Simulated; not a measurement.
Reactions of `[AlH2][O][SiH3]`.

Isolated molecules relaxed with PBE0-D4/def2-TZVP; ΔE leaves out vibrations. CCSD(T)/CBS adds triple-zeta CCSD(T) − MP2 to the extrapolated MP2 energy (def2 sets, frozen cores). This one scheme is used for every species. Functionals use def2-TZVPP. For Br, Ga, Ge, Se outer-core shells are correlated without core-valence functions, which leaves a few kJ/mol of doubt a bond. Scalar relativity is left out up to krypton. Each species was taken in one conformer, which may not be the lowest.

| reaction | MP2/CBS(def2) (kJ/mol) | ωB97M-V (kJ/mol) | HF/CBS(def2) (kJ/mol) | PBE-D4 (kJ/mol) | CCSD(T)/CBS(def2) (kJ/mol) |
| --- | --- | --- | --- | --- | --- |
| `[AlH2][O][SiH3]` + `C=C(N)Cl` → `N/C(Cl)=[CH]/[AlH2]` + `O[SiH3]` | 134 | 133 | 157 | 118 | 136 |
| `[AlH2][O][SiH3]` + `C=CC(O)=S` → `O[SiH2][O][AlH2]` + `C=CC=S` | -129 | -114 | -130 | -101 | -127 |
| `[AlH2][O][SiH3]` + `[SH][Ga]([SH])[Br]` → `[SiH3][O][AlH][Br]` + `[SH][GaH][SH]` | -42 | -42 | -39 | -40 | -43 |
| `[AlH2][O][SiH3]` + `N[C](F)(F)[GeH3]` → `[AlH2][GeH3]` + `NC(F)(F)O[SiH3]` | 124 | 105 | 106 | 97 | 113 |
| `[AlH2][O][SiH3]` + `CCNC` → `CC[N](C)[AlH2]` + `O[SiH3]` | 71 | 71 | 103 | 60 | 72 |
| `[AlH2][O][SiH3]` + H–F → `[F][AlH2]` + `O[SiH3]` | -23 | -27 | -25 | -29 | -24 |
| `[AlH2][O][SiH3]` + `C[SeH]` → `C[Se][AlH2]` + `O[SiH3]` | 38 | 42 | 60 | 28 | 39 |
| `[AlH2][O][SiH3]` + `C=N` → `C=[N][AlH2]` + `O[SiH3]` | 84 | 82 | 96 | 70 | 85 |
| `[AlH2][O][SiH3]` + `OC(F)[SiH3]` → `FC([SiH3])O[SiH3]` + `[OH][AlH2]` | 25 | 25 | 37 | 22 | 25 |
| `[AlH2][O][SiH3]` + `BN(C)[SiH2][SiH3]` → `[BH2][AlH][O][SiH3]` + `CN[SiH2][SiH3]` | 194 | 189 | 171 | 181 | 185 |

Largest T1 diagnostic: 0.018, for `C=CC(O)=S`.

Wall-clock times of runs on species here (2 to 15 atoms): PBE-D4/def2-TZVPP single point (27 runs), 0.2 to 3.7 s each; PBE0-D4/def2-TZVP vibrational analysis (22 runs), 1.2 s to 4.5 min each. They ran on 2 to 4 threads of various AMD EPYC, Arm Neoverse and Intel Xeon processors (where recorded). Some hosts were shared with other jobs. The program was a development build.
